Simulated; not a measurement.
The gradient vanishes at this geometry of CH5NSi2 (drawn as [SiH3]C1=N[SiH2]1) (point group Cs).

```xyz
9

Si    -1.7105    -0.0651    -0.0132
C      0.1667    -0.0727     0.2168
N      0.9198    -0.4054     1.2094
Si     1.9187     0.1558    -0.2114
H     -2.2251    -1.4561     0.1671
H     -2.0244     0.4238    -1.3861
H     -2.3186     0.8420     1.0065
H      2.5883     1.4716    -0.0613
H      2.6851    -0.8939    -0.9277
```
Charge 0, spin multiplicity 1.

Task: A frequency calculation with PBE/def2-TZVP, restricted follows. What does it show?

Result: First-order saddle, 97i cm⁻¹. Harmonic wavenumbers (cm⁻¹): 97i, 179, 224, 402, 462, 539, 596, 625, 645, 676, 864, 897 (the lowest ones). The lowest imaginary mode moves mainly H7, H5, H6. Stepping along it and relaxing lowers the energy by 0.91 kcal/mol: the bonds are kept (that point against this one: another conformation, H–Si–C–Si torsions 59/85/180° against 0/85/120°), and the point group is then Cs (minimum).
